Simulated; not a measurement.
Candidate structures and what became of them. Cu2Br2. Multiplicity 1 throughout.

Method: B3LYP (VWN5)-D3(BJ)/def2-TZVP, restricted.

```
                          start    first stationary point                                                                            final structure  point group  ΔE (kcal/mol)
-  ----------------------------  ------------------------  -----------------------------------------------------------------------------------------  -----------  -------------
A                    trans-bent                   minimum                           planar, 4 bonds (2 Br with 2 neighbours, 2 Cu with 2 neighbours)          D2h            0.0
B  two intended bridges, folded                   minimum  network as at the start; planar, 4 bonds (2 Br with 2 neighbours, 2 Cu with 2 neighbours)          D2h            0.0
C           one intended bridge                   minimum                           planar, 4 bonds (2 Br with 2 neighbours, 2 Cu with 2 neighbours)          D2h            0.0
D                       twisted                   minimum                           planar, 4 bonds (2 Br with 2 neighbours, 2 Cu with 2 neighbours)          D2h            0.0
E                        linear  no bound minimum reached                                     separated BrCu + BrCu (closest contact Cu···Cu 10.9 Å)          D∞h           51.4
```

ΔE is the electronic energy of the final structure above the lowest one found. Bonds are judged by distance (1.2 times the sum of covalent radii, 1.32 for bridging hydrogen, 1.5 where pieces are held stiffly; atoms across a flat four-ring of two O, N, S or halogen bridges, and doubly bridged s-block atoms, are not joined). These are local relaxations, not a global search.
E: Distances between the pieces and their soft modes are only loosely converged.
